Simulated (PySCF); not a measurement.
Unrelated species, one level of theory. Computed with PySCF 2.14.0, density-fitted response routines, TDDFT PBE0/def2-SVPD, vertical, gas phase, core orbitals frozen in the response. Geometries: GFN2-xTB; one conformer of each isolated species. Triplets are in the Tamm–Dancoff approximation.

Task: Rank by computed lowest singlet excitation energy, highest first.
A. `C=CN1[SiH2]CC[SiH2]1`
B. `CC(=O)[P@]1(=O)C(C)=C1F`
C. `C[C@H](C#N)C([SiH3])[SiH3]`
D. `N#C[SiH]1[SiH2][SiH2][SiH2][SiH2]1`
E. `CN(C)[SiH2]C#C[SiH3]`

Result: C (7.31 eV), A (5.31 eV), D (4.95 eV), E (4.70 eV), B (3.59 eV).

```csv
SMILES,S1 (eV),α (au),LUMO (eV),first f ≥ 0.01 (nm),gap (eV),S1 mainly
C[C@H](C#N)C([SiH3])[SiH3],7.31,103.0,-0.11,170,8.48,H→L (96%)
C=CN1[SiH2]CC[SiH2]1,5.31,104.6,0.25,205,6.40,H→L (74%)
N#C[SiH]1[SiH2][SiH2][SiH2][SiH2]1,4.95,158.8,-1.97,196,6.21,H→L (99%)
CN(C)[SiH2]C#C[SiH3],4.70,112.1,-0.60,211,5.81,H→L (97%)
CC(=O)[P@]1(=O)C(C)=C1F,3.59,87.8,-2.17,265,5.45,H→L (95%)
```

H and L stand for HOMO and LUMO.

- `C[C@H](C#N)C([SiH3])[SiH3]`: Löwdin shares by element: HOMO carbon 39% or more, silicon 28% (atoms not listed hold the other 33%); LUMO silicon 25%, hydrogen 8% or more, carbon 8% or more (atoms not listed hold the other 59%).
- `C=CN1[SiH2]CC[SiH2]1`: Löwdin shares by element: HOMO carbon 50% or more, nitrogen 29% (atoms not listed hold the other 21%); LUMO silicon 34%, carbon 16% or more (atoms not listed hold the other 49%).
- `N#C[SiH]1[SiH2][SiH2][SiH2][SiH2]1`: Löwdin shares by element: HOMO silicon 59% or more, nitrogen 8% (atoms not listed hold the other 33%); LUMO silicon 60% or more (atoms not listed hold the other 40%).
- `CN(C)[SiH2]C#C[SiH3]`: Löwdin shares by element: HOMO nitrogen 55%, carbon 17% or more, silicon 8% or more (atoms not listed hold the other 20%); LUMO carbon 50% or more, silicon 28% (atoms not listed hold the other 22%).
- `CC(=O)[P@]1(=O)C(C)=C1F`: Löwdin shares by element: HOMO oxygen 54%, carbon 12% or more, phosphorus 11% (atoms not listed hold the other 23%); LUMO carbon 40% or more, oxygen 28% or more, phosphorus 14% (atoms not listed hold the other 19%).

Timing: 5 timed runs behind this (TDDFT PBE0/def2-SVPD; inputs of 15 to 18 atoms) needed 46 s to 2.5 min of wall time each (median 88 s), on one thread of various AMD EPYC, Arm Neoverse and Intel Xeon processors (where recorded). Some hosts were shared, so the times are rough.
